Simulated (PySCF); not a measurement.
## Computed properties of Al(H)(OH)2(SH2) (AlH5O2S), SMILES S.[OH][AlH][OH] (of its parts, which are bonded in the computed structure), neutral, multiplicity 1

Al(H)(OH)2(SH2) (AlH₅O₂S), SMILES S.[OH][AlH][OH] (of its parts, which are bonded in the computed structure), neutral, multiplicity 1. Geometry: PBE0-D3(BJ)/def2-SVP. Other conformers were not sampled. All values are computed for the isolated molecule unless a solvent is named; none is compared with measurement here.

**Structure.** All 21 harmonic modes at PBE0-D3(BJ)/def2-SVP (PySCF) are real, so it is a minimum.

**Vibrations.** The strongest infrared lines (harmonic, unscaled, degenerate partners summed) lie at 603 cm⁻¹ (208 km/mol, H 90 %), 1939 cm⁻¹ (205 km/mol, H 96 %), 644 cm⁻¹ (174 km/mol, H 69 %, O 28 %). The softest mode is at 104 cm⁻¹ and the zero-point energy is 32.6 kcal/mol.

**Electronic structure.** PBE0/def2-TZVP (PySCF) places the frontier levels at -7.84 and -0.22 eV, a gap of 7.62 eV, and gives a dipole moment of 1.64 D and a mean polarisability of 53.2 bohr³.

**Excitations.** TDDFT-B3LYP/def2-SVPD (PySCF) has S1 at 6.14 eV (202 nm, f = 0.013, weak); the most intense of the 10 singlets computed lies at 7.55 eV (f = 0.14). T1 (TDA) is at 5.87 eV. No vertical singlet excitation falls in the visible range (under 3.1 eV).

**NMR.** GIAO shifts at PBE0/pcSseg-1 (PySCF) (non-relativistic, atoms alike by connectivity averaged): ¹H from 1.5 to 4.5 ppm against TMS.
